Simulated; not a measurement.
Computed with an electronic-structure code on PBE0-D4/def2-TZVP structures; ΔE is electronic, products minus reactants. CBS: MP2 limit from def2 TZ/QZ plus the TZ coupled-cluster correction, frozen cores. This one scheme is used for every species. DFT in def2-TZVPP. B3LYP here is the variant with VWN-RPA as its local correlation; programs differ in this. One conformer a species, not always the lowest.

Reaction (hydrogenolysis of the Si–Al bond): `CB(F)[SiH2][AlH2]` + H₂ → `CB(F)[SiH3]` + `[AlH3]`

```json
{"level": "r2SCAN-D4", "ΔE (kJ/mol)": "7.6", "difference from CCSD(T)/CBS": "8.8"}
{"level": "PBE0-D4", "ΔE (kJ/mol)": "8.1", "difference from CCSD(T)/CBS": "9.3"}
{"level": "B3LYP-D4", "ΔE (kJ/mol)": "-3.5", "difference from CCSD(T)/CBS": "-2.3"}
{"level": "ωB97X-V", "ΔE (kJ/mol)": "-6.8", "difference from CCSD(T)/CBS": "-5.6"}
{"level": "HF/def2-TZVPP", "ΔE (kJ/mol)": "-36.2", "difference from CCSD(T)/CBS": "-35.0"}
{"level": "MP2/def2-TZVPP", "ΔE (kJ/mol)": "-3.9", "difference from CCSD(T)/CBS": "-2.7"}
{"level": "SCS-MP2/def2-TZVPP", "ΔE (kJ/mol)": "-12.1", "difference from CCSD(T)/CBS": "-10.9"}
{"level": "CCSD/def2-TZVPP", "ΔE (kJ/mol)": "-9.5", "difference from CCSD(T)/CBS": "-8.3"}
{"level": "SCS-MP2/def2-QZVPP", "ΔE (kJ/mol)": "-11.1", "difference from CCSD(T)/CBS": "-9.9"}
{"level": "HF/CBS(def2)", "ΔE (kJ/mol)": "-36.9", "difference from CCSD(T)/CBS": "-35.7"}
{"level": "CCSD(T)/CBS", "ΔE (kJ/mol)": "-1.2", "difference from CCSD(T)/CBS": "0"}
```

Largest T1 diagnostic among the species: 0.014.

From PBE to PBE0 (25 % exact exchange), in def2-TZVPP and without D4, ΔE moves by −7.1 kJ/mol. The D4 term adds +7.6 kJ/mol with B3LYP and +4.4 kJ/mol with PBE0; it sums over pairs of atoms, weighted by their polarisabilities, and B3LYP, whose exchange is more repulsive, gets the larger term.

CCSD(T)/CBS has its own doubt, a few kJ/mol and more with outer-core shells, so smaller differences from it don't rank the levels.

Wall times of runs on species here (2 to 12 atoms): PBE0-D4/def2-TZVPP single point (4 runs), 0.05 to 3.4 s each on 2 to 4 threads; r2SCAN-D4/def2-TZVPP single point (4 runs), 0.2 to 6.5 s each on 2 to 4 threads; PBE0-D4/def2-TZVP vibrational analysis (3 runs), 0.15 s to 2.4 min each on 2 threads; CCSD(T)/def2-TZVPP single point (4 runs), 0.1 s to 2.4 min each on 2 to 4 threads. The processor was Arm Neoverse V2 (where recorded). Some hosts were shared with other jobs. The program was a development build.
